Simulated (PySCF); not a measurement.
Species: 2,2-dimethoxypentane, C7H16O2.
Atom-mapped SMILES: `[CH3:1][CH2:2][CH2:3][C:4]([CH3:5])([O:6][CH3:7])[O:8][CH3:9]` (hydrogens: H10, H11, H12 on C1; H13, H14 on C2; H15, H16 on C3; H17, H18, H19 on C5; H20, H21, H22 on C7; H23, H24, H25 on C9)

The same species was optimised twice, with GFN2-xTB and with PBE0-D3(BJ)/def2-SVP (PySCF), and the same property calculations (PySCF, gas phase) were run on both structures.

```csv
coordinate,GFN2-xTB,PBE0-D3(BJ)/def2-SVP,change
C4–C5 (Å),1.533,1.522,-0.011
C3–C4 (Å),1.539,1.528,-0.011
O6–C7 (Å),1.412,1.401,-0.011
O8–C9 (Å),1.412,1.402,-0.010
C4–O8 (Å),1.419,1.409,-0.010
C4–O6 (Å),1.414,1.409,-0.005
C2–C3 (Å),1.526,1.522,-0.004
C1–C2 (Å),1.524,1.520,-0.004
C2–C3–C4 (°),113.5,115.0,+1.5
C1–C2–C3 (°),111.2,112.7,+1.5
C3–C4–C5 (°),111.7,112.7,+1.0
C4–O6–C7 (°),115.9,116.7,+0.8
C3–C4–O6 (°),105.5,105.0,-0.5
C4–O8–C9 (°),116.5,117.0,+0.5
C5–C4–O6 (°),112.8,112.6,-0.2
C3–C4–O8 (°),111.9,111.8,-0.1
C1–C2–C3–C4 (°),175,175,0
C2–C3–C4–C5 (°),56,58,+2
C3–C4–O6–C7 (°),177,177,0
C3–C4–O8–C9 (°),57,56,-1
```

Rotational constants: A = 2186, B = 1038, C = 915.3 MHz (GFN2-xTB) against A = 2176, B = 1041, C = 918.6 MHz (PBE0-D3(BJ)/def2-SVP). Point groups within 0.08 Å: C1 and C1.

On the GFN2-xTB structure: HOMO (eV) -7.46 [PBE0/pcSseg-1]; LUMO (eV) 1.58 [PBE0/pcSseg-1]; dipole (D) 0.30 [PBE0/pcSseg-1]; GIAO shielding of C1 (ppm) 169.8 [PBE0/pcSseg-1]; GIAO shielding of C2 (ppm) 164.6 [PBE0/pcSseg-1]; GIAO shielding of C3 (ppm) 142.0 [PBE0/pcSseg-1]; GIAO shielding of C4 (ppm) 81.5 [PBE0/pcSseg-1]; GIAO shielding of C5 (ppm) 161.9 [PBE0/pcSseg-1]; GIAO shielding of O6/O8 (mean) (ppm) 275.8 [PBE0/pcSseg-1]; GIAO shielding of C7/C9 (mean) (ppm) 137.1 [PBE0/pcSseg-1].

Task: What do these properties become on the PBE0-D3(BJ)/def2-SVP structure?

Result: 
```
                                    property          level  on GFN2-xTB  on PBE0-D3(BJ)/def2-SVP  change
                                   HOMO (eV)  PBE0/pcSseg-1        -7.46                    -7.51   -0.05
                                   LUMO (eV)  PBE0/pcSseg-1         1.58                     1.55   -0.03
                                  dipole (D)  PBE0/pcSseg-1         0.30                     0.27   -0.03
energy, GFN2-xTB geometry as zero (kcal/mol)  PBE0/pcSseg-1          0.0                     -0.6    -0.6
                  GIAO shielding of C1 (ppm)  PBE0/pcSseg-1        169.8                    167.9    -1.9
                  GIAO shielding of C2 (ppm)  PBE0/pcSseg-1        164.6                    163.7    -0.9
                  GIAO shielding of C3 (ppm)  PBE0/pcSseg-1        142.0                    142.4    +0.4
                  GIAO shielding of C4 (ppm)  PBE0/pcSseg-1         81.5                     84.1    +2.6
                  GIAO shielding of C5 (ppm)  PBE0/pcSseg-1        161.9                    161.7    -0.2
        GIAO shielding of O6/O8 (mean) (ppm)  PBE0/pcSseg-1        275.8                    280.2    +4.4
        GIAO shielding of C7/C9 (mean) (ppm)  PBE0/pcSseg-1        137.1                    136.8    -0.3
```

The heavy atoms differ by 0.025 Å rms after alignment. Among bonds between heavy atoms C3–C4, C4–C5, C4–O8, O6–C7 and O8–C9 change most and about equally (-0.011 to -0.010 Å). Changes are differences of the printed values. Neither structure is proved a minimum here.

Conformer computed: `[CH3:1][CH2:2][CH2:3][C:4]([CH3:5])([O:6][CH3:7])[O:8][CH3:9]`: C1–C2–C3–C4 175°, C2–C3–C4–C5 58°, C3–C4–O6–C7 177°, C3–C4–O8–C9 56°.

Wall-clock times with 25 atoms in the input: PBE0/pcSseg-1 NMR shielding (2 runs), 41 to 55 s each; PBE0-D3(BJ)/def2-SVP geometry optimisation, 2.4 min. They ran on one thread (processor not recorded). This isn't a like-for-like benchmark.
